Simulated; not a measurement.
# Energy profile

The step: C₂H₁₃NO₄SiTi ([CH3][N]([CH3])[SiH2][OH][TiH]([OH])([OH])[OH]) → TiSiH₆O₄ ([OH][Ti]([OH])([OH])[O][SiH3]) + C₂H₇N (CNC); bonds formed: Si1–H13, N2–H5; dative contacts that become bonds: O6–Ti7; bonds broken: Si1–N2, H5–O6, Ti7–H13 (atoms numbered as in the saddle structure below).

```tsv
atom	x (Å)	y (Å)	z (Å)
Si1	-0.9201	0.3554	0.0839
N2	-0.7252	-1.5250	0.1182
C3	-1.0122	-2.1958	1.3675
C4	-1.2449	-2.2611	-1.0140
H5	0.6976	-0.8401	-0.0394
O6	0.8280	0.2019	-0.0777
Ti7	1.5135	2.0080	-0.2366
O8	3.2678	1.6477	-0.3019
O9	1.1371	2.7830	-1.8115
O10	1.4006	3.0941	1.1912
H11	-1.8062	0.4346	-1.1102
H12	-1.5400	0.5093	1.4302
H13	-0.5747	1.9456	-0.0007
H14	-0.5890	-1.6401	2.2071
H15	-2.0933	-2.2980	1.5488
H16	-0.5796	-3.2031	1.3791
H17	-0.9953	-1.7538	-1.9484
H18	-2.3402	-2.3671	-0.9770
H19	-0.8172	-3.2696	-1.0544
H20	3.9852	1.8183	0.3104
H21	1.7738	2.9441	-2.5119
H22	0.6349	3.6117	1.4472
```

Electronic energies by CCSD(T) at an estimated basis limit (MP2 extrapolated from triple and quadruple zeta, plus CCSD(T) − MP2 in triple zeta), on PBE0-D4/def2-TZVP structures; C₂H₁₃NO₄SiTi, singlet; no counterpoise correction. Computed with an electronic-structure code (basis: def2-TZVPP and def2-QZVPP); correlated methods freeze the cores. Extrapolation: Hartree–Fock as exp(−7.88 √X), correlation as X^−2.97.

Q: Give the profile in kJ/mol, counted from the start structure. (Judge from chemistry; the value comes from the calculation.)

A: By the calculation:
| point | kJ/mol |
| --- | --- |
| start structure | 0.0 |
| saddle | 77.2 |
| end structure | -81.9 |
| separated: TiSiH₆O₄ (linked as [OH][Ti]([OH])([OH])[O][SiH3]; Si1, O6, Ti7, O8, O9, O10, H11, H12, H13, H20, H21, H22; singlet) + C₂H₇N (linked as [CH3][NH][CH3]; N2, C3, C4, H5, H14, H15, H16, H17, H18, H19; singlet) | -52.1 |

T1 diagnostic: at most 0.023.

For scale, one of the runs: CCSD(T)/def2-TZVPP, 505 basis functions, launched by `dft run in.yaml --threads 4 --pin off --events-out ev --progress --plain --max-ram 66560MiB --backend cuda --devices 0, --max-vram 37GiB`. Time: 4.5 min of wall clock on 4 CPU threads of an AMD EPYC 7R13 and a share of one NVIDIA H100; the host was shared. Peak host memory: 2.6 GiB.
